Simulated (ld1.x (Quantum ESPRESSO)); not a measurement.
LDA (PZ) PAW dataset for Si (Z = 14), scalar-relativistic all-electron reference.

```
Element                 : silicon
Generator               : ld1.x (Quantum ESPRESSO) 7.5
Type                    : PAW
Functional              : LDA (PZ)
Relativity              : scalar-relativistic
Frozen core             : [Ne]
Valence charge          : 4
Reference configuration : 3s2 3p1.5 (charge +0.5)
Partial waves           : 3s (bound): rcut 1.10, rcutus 1.25 bohr; 3s channel at -0.2 Ry: rcut 1.10, rcutus 1.25 bohr; 3p (bound): rcut 1.15, rcutus 1.45 bohr; 3p channel at 0.65 Ry: rcut 1.15, rcutus 1.45 bohr
Local potential         : all-electron potential smoothed inside 1.40 bohr (lloc = -1)
Core correction         : Bessel-smoothed model core, default radius (core density twice the valence density)
Augmentation charge     : PSQ, radius 0.90 bohr
```

All-electron outer shells of the reference configuration (LDA (PZ), scalar-relativistic, ld1.x):

```csv
shell,level (eV),outermost node (bohr),outermost maximum (bohr)
3s,-14.79,0.72,1.75
3p,-7.76,0.72,2.09
```

Q: Is a potential produced?

A: No. ld1.x (Quantum ESPRESSO) 7.5 stopped with "find_q: problem finding q": no Bessel wave vectors were found for the pseudised augmentation function at its matching radius.

Time and hardware: the calculation behind this lasted 0.18 s of wall time on one thread (processor not recorded).
